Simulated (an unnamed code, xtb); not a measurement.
CFOSi+: where a starting geometry ends

The starting geometry of this gas-phase singlet has its atoms placed at random.

```xyz
4

C    -0.2180   -0.9118    1.4369
F     0.4518    1.6923    0.3884
O     1.1265    0.8941   -0.5888
Si    0.8202   -1.3376   -0.5710
```

Question: One run relaxed it with r2SCAN-D4/def2-SVP. What is a likely outcome?

Answer: It ends as a structure given below by its coordinates. Distances that change by over a tenth: F2–O3 (1.43 → 2.21 Å). Contacts that close: C1–F2 (2.89 → 1.26 Å), C1–O3 (3.03 → 1.26 Å), C1–Si4 (2.30 → 1.90 Å), O3–Si4 (2.25 → 1.88 Å).

The energy falls by 11.60 eV over 17 steps:

```json
{"step": "1", "E − E(last) (eV)": "11.596"}
{"step": "3", "E − E(last) (eV)": "10.162"}
{"step": "5", "E − E(last) (eV)": "9.690"}
{"step": "6", "E − E(last) (eV)": "9.391"}
{"step": "8", "E − E(last) (eV)": "6.033"}
{"step": "10", "E − E(last) (eV)": "1.560"}
{"step": "12", "E − E(last) (eV)": "0.157"}
{"step": "13", "E − E(last) (eV)": "0.070"}
{"step": "15", "E − E(last) (eV)": "0.002"}
{"step": "17", "E − E(last) (eV)": "0.000"}
```

Final geometry (Å):

```yaml
atoms:
  - { symbol: C, position_ang: [0.2921, 0.2520, 0.3540] }
  - { symbol: F, position_ang: [-0.1448, 1.2300, 1.0164] }
  - { symbol: O, position_ang: [1.4503, 0.2330, -0.1368] }
  - { symbol: Si, position_ang: [0.5830, -1.3782, -0.5680] }
```

From the same start GFN2-xTB ends elsewhere, differing in C1–F2 (4.67 against 1.26 Å here), C1–O3 (3.29 against 1.26 Å here), F2–O3 (1.39 against 2.21 Å here).

From so rough a start the end depends on the optimiser's path, so another program may land elsewhere. The end wasn't checked by frequencies. Run with the unnamed code, 43 s on 1 thread of AMD EPYC 7R43 64-Core Processor (Zen 3) (shared host).
